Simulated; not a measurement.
Cost and difference from CCSD(T) for BH2F (multiplicity 1, 74 basis functions): one start relaxed (with any descent from a saddle) and its vibrations computed at each level with the program in def2-TZVP; correlated levels with the program's default frozen cores. Costs are ratios of processor time on one shared machine, given to one figure, and levels within a factor of 2 count as equal; they include the program's searches for a lower electronic state, finite-difference vibrations and, for the cheapest levels, a share of start-up time. The cheapest run took about 10 core-seconds; the ratios of the correlated levels grow steeply with the size of the molecule.

End geometry at CCSD(T) (restricted):

```xyz
4

B      0.0240     0.0000    -0.0463
F     -0.5862    -0.0001     1.1280
H     -0.6573     0.0000    -1.0286
H      1.2195     0.0000    -0.0531
```
Charge 0, spin multiplicity 1.

```
level    relative cost  geometry steps  largest bond-length difference (Å)  mean absolute wavenumber difference, modes matched by rank (cm⁻¹)
-------  -------------  --------------  ----------------------------------  -----------------------------------------------------------------
HF                   1               7                               0.017                                                                 64
MP2                  2               7                               0.004                                                                 19
r2SCAN               3               7                               0.003                                                                 21
CCSD(T)             20               7                  zero by definition                                                 zero by definition
```

CCSD(T) costs about 20 times the cheapest level here. Below it, the mean wavenumber difference runs from 19 cm⁻¹ (MP2) to 64 cm⁻¹ (HF).

CCSD(T) is a level with limits of its own, so these are differences from it and not errors.
